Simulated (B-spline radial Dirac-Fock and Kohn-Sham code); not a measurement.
**Run log: Es**

ΔSCF core binding energies without Breit or QED terms, calculated with a radial finite-basis atomic code. Keys: rel is the Hamiltonian (dirac, or spin-free x2c and nr, where L3 and M5 stand for the whole 2p and 3d shells), method is hf or an exchange,correlation pair (spin-unpolarised, also for the hole states), nuc the nuclear model, radius_factor scales its radius, rmax is the box in bohr, h the logarithmic mesh step, order the B-spline order, points the quadrature points per cell, c_factor scales the speed of light, and damp, ndamp, maxit and tol steer the iteration. The run stops when the commutator error falls below 10·tol·max(1, Z/10), or the numerical noise floor, and the energy has settled to about 1e-8 Ha; the virial ratio is −V/T.

Input (task.json):

```json
{"items": [{"Z": 99, "q": 0, "cfg": [[1, 0, 2], [2, 0, 2], [2, 1, 6], [3, 0, 2], [3, 1, 6], [3, 2, 10], [4, 0, 2], [4, 1, 6], [4, 2, 10], [4, 3, 14], [5, 0, 2], [5, 1, 6], [5, 2, 10], [5, 3, 11], [6, 0, 2], [6, 1, 6], [7, 0, 2]], "A": 252, "rrms": 5.8505, "do": "settings", "holes": ["K", "L3", "M5"],
  "settings": [{"rel": "dirac", "method": "hf", "nuc": "fermi", "radius_factor": 1.0, "rmax": 45.0, "h": 0.3, "order": 8, "points": 10, "c_factor": 1.0, "maxit": 77, "damp": 0.5, "ndamp": 3, "tol": 1e-08, "cfg": "1s2 2s2 2p6 3s2 3p6 3d10 4s2 4p6 4d10 4f14 5s2 5p6 5d10 5f11 6s2 6p6 7s2 7p2"}]}]}
```

Command: `python xray2_run.py task.json out`

Ground-state iterations:

```
iter   energy (Ha)        error
   1   -33949.81021132  4.86e+00
   2   -33932.34115640  4.69e-01
   3   -33947.96078600  4.19e-01
   4   -33952.30042918  7.63e-02
   5   -33900.28144036  7.88e-01
   6   -33900.00479483  7.96e-01
   7   -33952.17506006  1.17e-01
   8   -33952.19541516  1.00e-01
   9   -33952.20819464  9.91e-02
  10   -33952.10807355  1.12e-01
  11   -33952.69624234  3.42e-02
  12   -33952.60796438  1.68e-02
  13   -33952.72639199  4.17e-03
  14   -33952.72739363  9.75e-04
  15   -33952.72754204  4.76e-04
  18   -33952.72756903  7.24e-07
```

The ground state converged in 18 iterations, with total energy -33952.72757 Ha, virial ratio 1.78305 and highest orbital energy 0.94 eV. Holes are computed only in closed shells, and unreliable hole states are left out.

Q: One setting is unsound. Which, and why?

A: cfg describes an anion whose outer electrons are not bound. With the default settings (Dirac Hartree-Fock): The ground state converged in 11 iterations, with total energy -33952.76766 Ha, virial ratio 1.78305 and highest orbital energy -5.48 eV. ΔSCF binding energies: K (1s) 139352.9 eV, L3 (2p3/2) 20461.9 eV, M5 (3d5/2) 4382.7 eV.
